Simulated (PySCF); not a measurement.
## Electric field gradients of NbSe(SMe)3 (SMILES C[S][Nb](=[Se])([S]C)[S]C)

Geometry:
| atom | x (Å) | y (Å) | z (Å) |
| --- | --- | --- | --- |
| Nb1 | 0.075 | -0.049 | -0.366 |
| Se2 | 0.144 | -0.098 | 1.908 |
| S3 | 2.171 | -0.547 | -1.272 |
| C4 | 2.986 | -1.719 | -0.133 |
| H5 | 3.136 | -1.246 | 0.846 |
| H6 | 3.956 | -1.981 | -0.577 |
| H7 | 2.381 | -2.627 | -0.019 |
| S8 | -0.654 | 2.051 | -1.077 |
| C9 | -0.145 | 3.310 | 0.141 |
| H10 | -0.630 | 3.110 | 1.106 |
| H11 | -0.468 | 4.285 | -0.248 |
| H12 | 0.945 | 3.308 | 0.265 |
| S13 | -1.471 | -1.617 | -1.143 |
| C14 | -2.896 | -1.549 | -0.005 |
| H15 | -2.588 | -1.847 | 1.005 |
| H16 | -3.651 | -2.248 | -0.391 |
| H17 | -3.319 | -0.536 | 0.018 |

Calculated values (PySCF integrals, density fitting): field gradients with picture change, PBE0/pcSseg-1 (x2c-TZVPall-2c with s functions decontracted on Nb, x2c-TZVPall-2c with s functions decontracted on Se, pcSseg-1 with s functions decontracted on S), 2c X2C, spin–orbit coupling included (SNSO), isolated molecule, Gaussian nuclear model, structure from PBE0-D3(BJ)/def2-SVP.

Quadrupole moments (barn): 93Nb -0.32, 33S -0.0678. Density functionals give field gradients at transition metals only roughly, most of all for d10 centres.

(1) Give Vzz, the asymmetry η and eQq/h.

(2) What do the heavy atoms' gradients become without picture change?

## Answers

(1) 
```json
{"nucleus": "93Nb", "atoms": "Nb1", "Vzz (au)": "0.405", "η": "0.41", "eQq/h (MHz)": "-30.5"}
{"nucleus": "33S", "atoms": "S3/S8/S13", "Vzz (au)": "1.803", "η": "0.16", "eQq/h (MHz)": "-28.7"}
```

(2) 
```
atoms  with picture change  without
  Nb1                0.405    0.471
  Se2               -1.267   -1.308
```

Vzz in au. Without picture change the untransformed operator acts on decoupled orbitals, whose amplitude near the nucleus is too large.

Timing: the PySCF run behind this (17 atoms in its input) took 20 min on one thread of Arm Neoverse V2, with a peak memory of 2.9 GiB. The host was shared, so the time is rough.
